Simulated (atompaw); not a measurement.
# berkelium PAW (atompaw): all-electron and pseudo phase curves

```
Element                 : berkelium (Bk)
Generator               : atompaw 4.2.0.5
Type                    : PAW
Functional              : PBE
Relativity              : scalar-relativistic
Frozen core             : [Xe] 4f14 5d10 5f8
Valence charge          : 11
Reference configuration : 6s2 6p6 6d1 7s2 7p0
Partial waves           : 6s (bound): rc 1.65 bohr; 7s (bound): rc 3.00 bohr; 6p (bound): rc 1.95 bohr; 7p (bound, empty): rc 2.85 bohr; 6d (bound): rc 3.00 bohr; 6d channel at 3.9 Ry: rc 3.00 bohr; 6f channel at 0.4 Ry: rc 3.00 bohr; 6f channel at 3.2 Ry: rc 3.00 bohr
Local potential         : bessel scheme, radius 2.20 bohr
Core correction         : smooth core density matched at 2.40 bohr
Augmentation charge     : sinc compensation charge, radius 2.40 bohr; PAW radius 3.00 bohr; waves and projectors: custom polynom vanderbiltortho
```

The phase is arctan(r·u′/u) with u = r·R(r), unwrapped; energies in Ry, scanned from -6 to 5 Ry. A pole is an energy at which the radial function vanishes at the test radius. The pseudo phase is shifted by a multiple of π to meet the all-electron one at the reference energy, and phase errors are pseudo minus all-electron; the curves can meet again beyond the range given. Levels narrower than the energy grid can be missing from the lists of poles.

| channel | radius (bohr) | reference energy (Ry) | poles, all-electron | poles, pseudo | unbroken range about the reference energy with phases within 0.05 rad | phase error 1 Ry above the reference energy (rad) |
| --- | --- | --- | --- | --- | --- | --- |
| s | 3.01 | -0.34 | -4.24, 1.93 | -4.24, 1.89 | below 3.8 | -0.002 |
| p | 3.01 | -0.08 | -1.80, 3.76 | -1.80, 3.68 | the whole range | -0.004 |
| d | 3.01 | -0.14 | 0.72 | 0.73 | the whole range | +0.002 |
| f | 3.01 | 0.40 | -0.51, 3.68 | 1.19, 3.73 | -0.2 to 0.8 | -2.402 |

Phases in the d channel:

```
E (Ry)  all-electron  pseudo
 -6.00         1.433   1.433
 -5.76         1.430   1.430
 -5.52         1.426   1.427
 -5.28         1.423   1.423
 -5.04         1.419   1.420
 -4.80         1.415   1.416
 -4.56         1.411   1.411
 -4.32         1.406   1.407
 -4.08         1.401   1.401
 -3.84         1.395   1.396
 -3.60         1.389   1.389
 -3.36         1.382   1.382
 -3.12         1.373   1.374
 -2.88         1.364   1.365
 -2.64         1.353   1.354
 -2.40         1.341   1.341
 -2.16         1.325   1.326
 -1.92         1.306   1.307
 -1.68         1.282   1.283
 -1.44         1.250   1.251
 -1.20         1.203   1.204
 -0.96         1.130   1.132
 -0.72         0.999   1.000
 -0.48         0.697   0.698
 -0.24        -0.133  -0.133
  0.00        -1.013  -1.013
  0.24        -1.342  -1.341
  0.48        -1.486  -1.485
  0.72        -1.570  -1.568
  0.96        -1.628  -1.627
  1.20        -1.676  -1.674
  1.44        -1.721  -1.719
  1.68        -1.767  -1.765
  1.92        -1.821  -1.818
  2.16        -1.890  -1.886
  2.40        -1.988  -1.984
  2.64        -2.148  -2.142
  2.88        -2.447  -2.439
  3.12        -3.021  -3.011
  3.36        -3.697  -3.694
  3.60        -4.098  -4.098
  3.84        -4.301  -4.301
  4.08        -4.417  -4.417
  4.32        -4.490  -4.490
  4.56        -4.542  -4.541
  4.80        -4.580  -4.579
```

The atompaw run behind this took 19 s (wall time) on one thread (processor not recorded).
